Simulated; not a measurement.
Nb, configuration [Kr] 4d4 5s1. All-electron calculation, scalar-relativistic Kohn-Sham, r2SCAN, spin-polarised, spherical densities, finite nucleus; open shells are filled with parallel spins first (spin-orbit coupling, left out, can overturn this in heavy ions); meta-GGA in the generalised Kohn-Sham scheme; Fermi nuclear charge, rms radius 4.324 fm. Program: a radial shooting solver on a logarithmic mesh with Libxc functionals.

Local quantities along the radius. ELF = 1/(1 + alpha^2) is the electron localisation function; alpha = (tau - tau_W)/tau_unif compares the Pauli kinetic energy density with that of the uniform gas (summed over spins). tau is taken from the large components.

r (bohr)    ELF    alpha
0.001226  1.000  0.02133
0.001661  1.000  0.02127
0.002251  1.000  0.02186
0.003027  0.999  0.02321
0.004102  0.999  0.02573
0.00556   0.999  0.03007
0.007535  0.999  0.03755
0.01013   0.997  0.05060
0.01373   0.994  0.07668
0.01861   0.982   0.1337
0.02522   0.930   0.2740
0.03418   0.712   0.6359
0.04595   0.376    1.288
0.06227   0.334    1.412
0.0844    0.606   0.8069
0.1144    0.774   0.5410
0.1538    0.633   0.7617
0.2084    0.286    1.579
0.2825    0.487    1.026
0.3828    0.768   0.5493
0.5188    0.677   0.6904
0.6975    0.221    1.876
0.9453    0.448    1.110
1.281     0.771   0.5457
1.736     0.585   0.8415
2.334     0.363    1.324
3.164     0.389    1.252
4.288     0.388    1.255
5.811     0.190    2.065
7.876     0.023    6.569
10.59     0.001    42.56

On this mesh the ELF has minima near r = 0.053, 0.21, 0.81, 2.7 bohr, which separate the shells, and maxima near 0.11 (0.77), 0.45 (0.77), 1.3 (0.77), 3.7 (0.41).

Self-consistent cycle (total energy in hartree, residual of the potential): 1: -3819.648833, 3e+00; 2: -3820.015464, 2e+00; 3: -3820.247857, 3e-01; 4: -3820.268405, 2e-02; 5: -3820.269056, 5e-03; 6: -3820.269016, 1e-03; 7: -3820.269014, 2e-04; 8: -3820.269013, 2e-05; 9: -3820.269013, 1e-05; 10: -3820.269013, 6e-06; 11: -3820.269013, 4e-06; 12: -3820.269013, 2e-07.

Run time: the run behind this took 0.21 s on one thread (processor not recorded).
